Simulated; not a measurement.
A set of 12 reactions (group exchange), with CCSD(T)/CBS values in kJ/mol:

| reaction | ΔE |
| --- | --- |
| `[SiH3]/N=C1\C[SiH2]1` + `C#C` → `C#C[SiH3]` + `N=C1C[SiH2]1` | -1.9 |
| `O=C1C[SiH]1[SiH3]` + `CO[SiH](O)Br` → `CO[Si](O)([SiH3])Br` + `O=C1C[SiH2]1` | 16.7 |
| `C=[N][AlH][CH2]C` + `[AlH3]` → `C[CH2][AlH][AlH2]` + `C=N` | 75.7 |
| `O[SiH]1C[Se]1` + `CC(C)(O)F` → `C1[SiH2][Se]1` + `CC(O)(F)CO` | 178.0 |
| `BC(Cl)CC` + `CCCC(C)O` → `CCCC(O)CCC` + `BCCl` | 25.4 |
| `CO[SiH](O)O` + `C=C(C)C=O` → `O=C[SiH](O)O` + `C=C(C)OC` | 183.2 |
| `[SiH3][SiH2]I` + `CBO` → `CB(O)[SiH2]I` + SiH₄ | 21.4 |
| `CC[SiH](Cl)Cl` + `CCC(C)(C)C` → `CCC(C)(C)CC` + `C[SiH](Cl)Cl` | -6.5 |
| `BBO` + `FCS` → `OBC(F)S` + BH₃ | -31.0 |
| `C[SiH2]/C(Cl)=C\F` + `FB(F)Cl` → `C[SiH2]B(F)Cl` + `F/C=C(\F)Cl` | 266.7 |
| `BCBC` + `O/C=C(/F)I` → `CB/C(F)=C\O` + `BCI` | -48.4 |
| `F[Si](F)(Cl)[GeH3]` + `[OH][GeH3]` → `[OH][GeH2][GeH3]` + `F[SiH](F)Cl` | -20.1 |

Calculated with an electronic-structure code (gas phase, PBE0-D4/def2-TZVP geometries, no zero-point term in ΔE). CCSD(T)/CBS adds triple-zeta CCSD(T) − MP2 to the extrapolated MP2 energy (def2 sets, frozen cores). This one scheme is used for every species. Double bonds are as drawn, so ΔE can hold a change between cis and trans. DFT in def2-TZVPP. B3LYP here is the variant with VWN-RPA as its local correlation; programs differ in this. Elements past krypton have def2 core potentials. For Br, Ge, I, Se outer-core shells are correlated without core-valence functions, which leaves a few kJ/mol of doubt a bond. Scalar relativity is left out up to krypton. One conformer a species, not always the lowest. Close contacts that the SMILES don't draw, and that count in the energies: Cl···B 2.13 Å in `BC(Cl)CC`; I···B 2.50 Å in `BCI`.

Q: Give the mean, mean absolute and largest difference (level minus CCSD(T)/CBS, kJ/mol) for: PBE-D4, r2SCAN-D4, PBE0-D4, PBE, r2SCAN, B3LYP, HF/def2-TZVPP, MP2/def2-TZVPP, SCS-MP2/def2-TZVPP, CCSD(T)/def2-TZVPP, HF/def2-QZVPP, MP2/def2-QZVPP, MP2/CBS(def2), CCSD/CBS(def2). (An estimate is asked.)

A: the program gave:
| level | mean | mean absolute | largest |
| --- | --- | --- | --- |
| PBE-D4 | -3.9 | 8.1 | -29.3 |
| r2SCAN-D4 | 0.4 | 3.1 | -11.5 |
| PBE0-D4 | -2.3 | 5.3 | -17.2 |
| PBE | -3.8 | 9.3 | -32.3 |
| r2SCAN | 0.5 | 3.5 | -12.3 |
| B3LYP | -0.3 | 4.6 | -14.4 |
| HF/def2-TZVPP | 1.9 | 6.6 | -22.9 |
| MP2/def2-TZVPP | 2.9 | 4.9 | 14.7 |
| SCS-MP2/def2-TZVPP | 1.5 | 3.2 | 10.2 |
| CCSD(T)/def2-TZVPP | -0.9 | 1.2 | -4.4 |
| HF/def2-QZVPP | 2.4 | 7.0 | -23.0 |
| MP2/def2-QZVPP | 3.6 | 5.2 | 14.8 |
| MP2/CBS(def2) | 3.9 | 5.1 | 14.8 |
| CCSD/CBS(def2) | 0.4 | 1.6 | -5.5 |

The largest T1 diagnostic in the set is 0.017, for `O=C1C[SiH]1[SiH3]` (customary mark 0.02).

CCSD(T)/CBS is a level of theory with its own doubt, and the functionals carry their triple-zeta basis error, so these figures describe this set and don't rank the functionals.

Wall times of runs on species here (4 to 24 atoms): PBE-D4/def2-TZVPP single point (48 runs), 0.4 to 11 s each on 2 to 4 threads, plus one NVIDIA H100 GPU for 7 of the runs; PBE0-D4/def2-TZVPP single point (48 runs), 0.35 to 13 s each on 2 to 4 threads, plus one NVIDIA H100 GPU for 7 of the runs; CCSD(T)/def2-QZVPP single point (6 runs), 4.6 to 29 s each on 2 to 4 threads; MP2/def2-QZVPP single point (42 runs), 4.4 to 39 s each on 2 to 4 threads, plus one NVIDIA H100 GPU for 9 of the runs; CCSD(T)/def2-TZVPP single point (48 runs), 0.85 s to 11 min each on 2 to 4 threads, plus one NVIDIA H100 GPU for 9 of the runs; PBE0-D4/def2-TZVP vibrational analysis (34 runs), 3.5 s to 4.2 min each on 2 to 4 threads. They ran on various AMD EPYC, Arm Neoverse and Intel Xeon processors (where recorded). Some hosts and some GPUs were shared with other jobs. The program was a development build.
